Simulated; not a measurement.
Species: Ra V. Configuration: [Hg] 6p4. Calculated with a radial shooting solver on a logarithmic mesh with Libxc functionals: Dirac Kohn-Sham, BLYP, spin-unpolarised, spherical densities, finite nucleus; open shells fill j = l - 1/2 first; Fermi nuclear charge, rms radius 5.7211 fm.

Normalised radial functions P(r) = r R(r) (large component), r in bohr:

```
   r/bohr * 6s1/2 (the largest magnitude, 0.913, reaches the edge; | marks zero)
 0.001865                             | *
 0.002507                             |  *
 0.003371                             |  *
 0.004532                             |  *
 0.006093                             |  *
 0.008192                             |  *
  0.01101                             | *
  0.01469                             |*
  0.01975                            *|
  0.02655                         *   |
   0.0357                        *    |
    0.048                        *    |
  0.06453                            *|
  0.08676                             |    *
   0.1166                             |       *
   0.1568                             |  *
   0.2108                       *     |
   0.2835                   *         |
   0.3811                            *|
   0.5124                             |            *
   0.6889                             |            *
   0.9262                       *     |
    1.245     *                       |
    1.674  *                          |
    2.251             *               |
    3.026                       *     |
    4.069                            *|
    5.471                             *
```

6s1/2: eigenvalue -69.218 eV, 5 radial nodes at r = 0.0167, 0.0679, 0.175, 0.387, 0.857 bohr, <r> = 1.63 bohr, 90 % of the charge inside 2.30 bohr.

Timing: the calculation behind this took 0.22 s of wall time on one thread (processor not recorded).
